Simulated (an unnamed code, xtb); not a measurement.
Final energies of C2H6Cl2Si (drawn as [SiH3][C@@H](Cl)CCl), multiplicity 1 in kcal/mol relative to the start "flat 2D drawing with 0.05 A of noise", each level at its own relaxed geometry (xtb for GFN2-xTB, else the unnamed code in def2-TZVP; the unnamed code runs restricted). A star marks a level that ends at another structure (bonds, symmetry or shape) than B3LYP (VWN5). These are local relaxations, not a global search.

The structure taken as zero, at B3LYP (VWN5)/def2-TZVP:

```xyz
11

Si     1.4963     0.2977    -0.1424
C     -0.1447    -0.6318     0.1524
Cl    -0.2531    -1.9444    -1.1159
C     -1.4252     0.1800     0.0466
Cl    -1.4907     1.4252     1.3566
H      1.3851     1.0306    -1.4238
H      2.5791    -0.7058    -0.2133
H      1.7691     1.2428     0.9621
H     -0.1213    -1.1571     1.1069
H     -1.4904     0.7110    -0.9001
H     -2.3041    -0.4481     0.1709
```
Charge 0, spin multiplicity 1.

| start | ends at B3LYP (VWN5) as | GFN2-xTB | PBE | B3LYP (VWN5) |
|---|---|---|---|---|
| torsions set: Cl3-C2-C4-Cl5 = -120 deg, H6-Si1-C2-Cl3 = -60 deg | same bonds (C1); against the zero: another conformation, Cl–C–C–Cl torsions 67° against 175° | 0.0* | 0.2 | 0.4 |
| torsions set: Cl3-C2-C4-Cl5 = -60 deg, H6-Si1-C2-Cl3 = 60 deg | same bonds (C1); against the zero: another conformation, Cl–C–C–Cl torsions 67° against 175° | 1.4 | 0.2 | 0.4 |
| torsions set: Cl3-C2-C4-Cl5 = 60 deg, H6-Si1-C2-Cl3 = -60 deg | same bonds (C1); against the zero: another conformation, Cl–C–C–Cl torsions 73° against 175° | 0.9 | 0.9 | 1.1 |
| flat 2D drawing with 0.05 A of noise | same bonds, stereoisomer [SiH3][C@H](Cl)CCl (C1) | 0.0 | 0.0 | 0.0 |

* torsions set: Cl3-C2-C4-Cl5 = -120 deg, H6-Si1-C2-Cl3 = -60 deg, GFN2-xTB: same bonds (C1); against B3LYP (VWN5): another conformation, Cl–C–C–Si torsions 57° against 172°.

torsions set: Cl3-C2-C4-Cl5 = -120 deg, H6-Si1-C2-Cl3 = -60 deg at B3LYP (VWN5): On the way the run lingered on a plateau 3.23 kcal/mol above its end.
